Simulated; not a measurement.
Eight cases of atomisation energy with Na to Br (electronic energies, kcal/mol), geometries: B3LYP-D3(BJ)/def2-TZVP. Functionals by the program in def2-TZVPD; the table holds the high level's atomisation energy, and the solution each functional's difference from it (AFQMC by cisd_afqmc): A = CCSD(T)/CBS(cc-pV(T+d)Z,cc-pV(Q+d)Z) + [CCSDT(Q) - CCSD(T)]/cc-pV(D+d)Z + core + X2C; B = CCSD(T)/CBS(cc-pVTZ,cc-pVQZ) + [CCSDT(Q) - CCSD(T)]/cc-pVDZ; C = CCSD(T)/CBS(def2-TZVPP,def2-QZVPP) + [CCSDT(Q) - CCSD(T)]/def2-QZVPP + [CCSDTQ - CCSDT(Q)]/def2-SVP; D = CCSD(T)/CBS(def2-TZVPP,def2-QZVPP) + [CCSDT(Q) - CCSD(T)]/def2-SVP; E = CCSD(T)/CBS(def2-TZVPP,def2-QZVPP) + [CCSDT(Q) - CCSD(T)]/def2-TZVPP; F = CCSD(T)/CBS(def2-TZVPP,def2-QZVPP) + [CCSDT(Q) - CCSD(T)]/def2-TZVPP + [CCSDTQ - CCSDT(Q)]/def2-SVP. The cases were drawn at random from those of this class that have a high level and all functionals, leaving out states under which another spin lies or may lie. Left out are anions, K, Ca, elements past Kr, ionisation of Li, Na and Mg, pi-pi* triplets of linear molecules and other triplets made from a closed-shell parent. Runs that doubt their state, and full CI more than 15 mEh from coupled cluster, are set aside; a case stays where another high level and all functionals remain. AFQMC serves as high level only in triple zeta or larger, with a steady walk, a bar under 0.8 kcal/mol and agreement with other high levels or trials where they ran; where none ran, an unstable determinant or (outside 3d species) a high T1 diagnostic also bars it, so strongly correlated cases are thinned. No case was kept or dropped by the size of a functional's miss. Each difference is the functional minus the high level; affinities count positive where energy is released, gaps as the second state minus the first. UHF or UKS for unpaired electrons; spin-orbit terms are left out. Correlated methods leave the cores frozen (noble-gas shells, and filled d and f shells in the p block). Rows without X2C or -DK are non-relativistic. CBS(X,Y): correlation extrapolated as X^-3, Hartree-Fock from the larger set. A bracket is a step between two methods taken in the basis named. The functionals are non-relativistic, so their differences hold scalar relativity only where the high level includes it. Double hybrids freeze cores in their MP2 part, which isn't extrapolated to the basis-set limit: part of B2PLYP's underbinding here comes from the triple-zeta basis, not from the functional. '+ core + X2C': CCSD(T) terms for core correlation (cc-pwCVTZ, 1s frozen past Ne) and scalar relativity (cc-pVTZ-DK). Where a partner has so few electrons that a lower coupled-cluster level is exact, that level stands in. Spin-orbit terms, left out, reach several kcal/mol for Br and I, and more for heavier atoms. The restricted determinant of Be ([Be], singlet) is unstable towards broken spin symmetry in at least one set run. The restricted determinant of C2H6Si (C[Si]C, singlet) is unstable towards broken spin symmetry in at least one set run. The UHF reference of CH3OS (C[S]=O, doublet) is spin-contaminated (<S^2> up to 0.04 over the pure value in the sets run). The spin of CH5GaN ([CH3][Ga][NH2], doublet) was assumed, and the state is the lowest solution found for it.

| case | level | value |
|---|---|---|
| CH5GaN (SMILES [NH2][Ga][CH3], doublet) | B | 611.8 |
| BeCl2 (SMILES [Cl][Be][Cl]) | F | 224.3 |
| C2H6Si (SMILES C[Si]C) | A | 765.6 |
| NaOH (SMILES [OH][Na]) | C | 188.1 |
| SiAsH4 (SMILES [SiH2][AsH2], doublet) | E | 343.0 |
| CH3OS (SMILES C[S]=O, doublet) | A | 490.6 |
| CHBrCl2 (SMILES BrC(Cl)Cl) | D | 332.0 |
| SiBr (SMILES [Si]Br, doublet) | C | 89.5 |

Problem. Predict the difference of PBE, B2PLYP, B3LYP for each case and sum up.

Solution. 
```json
[
 {"case": "CH5GaN (SMILES [NH2][Ga][CH3], doublet)", "PBE": "7.2", "B2PLYP": "-9.1", "B3LYP": "-4.5"},
 {"case": "BeCl2 (SMILES [Cl][Be][Cl])", "PBE": "3.1", "B2PLYP": "-3.7", "B3LYP": "-4.3"},
 {"case": "C2H6Si (SMILES C[Si]C)", "PBE": "1.8", "B2PLYP": "-13.3", "B3LYP": "-7.2"},
 {"case": "NaOH (SMILES [OH][Na])", "PBE": "-1.5", "B2PLYP": "-5.4", "B3LYP": "-5.9"},
 {"case": "SiAsH4 (SMILES [SiH2][AsH2], doublet)", "PBE": "-0.2", "B2PLYP": "-5.8", "B3LYP": "2.0"},
 {"case": "CH3OS (SMILES C[S]=O, doublet)", "PBE": "17.9", "B2PLYP": "-6.8", "B3LYP": "-2.7"},
 {"case": "CHBrCl2 (SMILES BrC(Cl)Cl)", "PBE": "14.8", "B2PLYP": "-8.9", "B3LYP": "-11.7"},
 {"case": "SiBr (SMILES [Si]Br, doublet)", "PBE": "4.5", "B2PLYP": "-1.7", "B3LYP": "-1.4"}
]
```
PBE: mean +5.9, mean absolute 6.4, median absolute 3.8, largest +17.9; B2PLYP: mean -6.8, mean absolute 6.8, median absolute 6.3, largest -13.3; B3LYP: mean -4.5, mean absolute 5.0, median absolute 4.4, largest -11.7 kcal/mol. PBE lies above in 6 and below in 2 of the eight.
